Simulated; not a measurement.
`C[SiH](O)CF` + SiH₄ → `C[SiH]([SiH3])CF` + H₂O  (formal exchange of groups at the Si–O bond)

Gas-phase electronic energies from the program, PBE0-D4/def2-TZVP geometries. CCSD(T)/CBS is the MP2 limit (def2-TZVPP, def2-QZVPP) plus CCSD(T) − MP2 in def2-TZVPP, frozen cores. This one scheme is used for every species. Functionals use def2-TZVPP. B3LYP here is the variant with VWN-RPA as its local correlation; programs differ in this. One conformer a species, not always the lowest.

```json
{"level": "PBE-D4", "ΔE (kJ/mol)": "77.4", "difference from CCSD(T)/CBS": "-19.5"}
{"level": "r2SCAN-D4", "ΔE (kJ/mol)": "96.9", "difference from CCSD(T)/CBS": "0.0"}
{"level": "PBE0-D4", "ΔE (kJ/mol)": "83.1", "difference from CCSD(T)/CBS": "-13.8"}
{"level": "B3LYP-D4", "ΔE (kJ/mol)": "99.5", "difference from CCSD(T)/CBS": "2.6"}
{"level": "ωB97X-V", "ΔE (kJ/mol)": "100.0", "difference from CCSD(T)/CBS": "3.1"}
{"level": "ωB97M-V", "ΔE (kJ/mol)": "105.1", "difference from CCSD(T)/CBS": "8.2"}
{"level": "B2PLYP", "ΔE (kJ/mol)": "107.4", "difference from CCSD(T)/CBS": "10.5"}
{"level": "PBE", "ΔE (kJ/mol)": "81.5", "difference from CCSD(T)/CBS": "-15.4"}
{"level": "r2SCAN", "ΔE (kJ/mol)": "98.2", "difference from CCSD(T)/CBS": "1.3"}
{"level": "PBE0", "ΔE (kJ/mol)": "87.0", "difference from CCSD(T)/CBS": "-9.9"}
{"level": "B3LYP", "ΔE (kJ/mol)": "105.9", "difference from CCSD(T)/CBS": "9.0"}
{"level": "HF/def2-TZVPP", "ΔE (kJ/mol)": "126.2", "difference from CCSD(T)/CBS": "29.3"}
{"level": "MP2/def2-TZVPP", "ΔE (kJ/mol)": "105.0", "difference from CCSD(T)/CBS": "8.1"}
{"level": "SCS-MP2/def2-TZVPP", "ΔE (kJ/mol)": "110.1", "difference from CCSD(T)/CBS": "13.2"}
{"level": "CCSD/def2-TZVPP", "ΔE (kJ/mol)": "103.2", "difference from CCSD(T)/CBS": "6.3"}
{"level": "CCSD(T)/def2-TZVPP", "ΔE (kJ/mol)": "99.7", "difference from CCSD(T)/CBS": "2.8"}
{"level": "HF/def2-QZVPP", "ΔE (kJ/mol)": "127.1", "difference from CCSD(T)/CBS": "30.2"}
{"level": "MP2/def2-QZVPP", "ΔE (kJ/mol)": "103.7", "difference from CCSD(T)/CBS": "6.8"}
{"level": "SCS-MP2/def2-QZVPP", "ΔE (kJ/mol)": "108.7", "difference from CCSD(T)/CBS": "11.8"}
{"level": "HF/CBS(def2)", "ΔE (kJ/mol)": "127.2", "difference from CCSD(T)/CBS": "30.3"}
{"level": "MP2/CBS(def2)", "ΔE (kJ/mol)": "102.2", "difference from CCSD(T)/CBS": "5.3"}
{"level": "CCSD/CBS(def2)", "ΔE (kJ/mol)": "100.3", "difference from CCSD(T)/CBS": "3.4"}
{"level": "CCSD(T)/CBS", "ΔE (kJ/mol)": "96.9", "difference from CCSD(T)/CBS": "0"}
```

Largest T1 diagnostic among the species: 0.012.

The D4 term adds −6.4 kJ/mol with B3LYP and −3.9 kJ/mol with PBE0; it sums over pairs of atoms, weighted by their polarisabilities, and B3LYP, whose exchange is more repulsive, gets the larger term. From PBE to PBE0 (25 % exact exchange), in def2-TZVPP and without D4, ΔE moves by +5.5 kJ/mol. In def2-TZVPP, CCSD(T) changes the Hartree–Fock value by −26.5 kJ/mol (the triples alone add −3.5 kJ/mol) and MP2 changes it by −21.2 kJ/mol.

CCSD(T)/CBS has its own doubt, a few kJ/mol and more with outer-core shells, so smaller differences from it don't rank the levels.

Wall-clock times of runs on species here (3 to 14 atoms): PBE-D4/def2-TZVPP single point (4 runs), 0.25 to 2.9 s each on 2 to 4 threads; r2SCAN-D4/def2-TZVPP single point (4 runs), 0.45 to 4.6 s each on 2 to 4 threads; B97M-V/def2-TZVPP single point (3 runs), 0.55 to 8.5 s each on 2 to 4 threads; CCSD(T)/def2-QZVPP single point (2 runs), 1.4 to 12 s each on 2 threads; PBE0-D4/def2-TZVP relaxation (4 runs), 0.8 to 34 s each on 2 to 4 threads; CCSD(T)/def2-TZVPP single point (4 runs), 0.3 s to 3.3 min each on 2 to 4 threads. They ran on AMD EPYC 9R45 or Intel Xeon Platinum 8259CL (where recorded). Some hosts were shared with other jobs. The program was a development build.
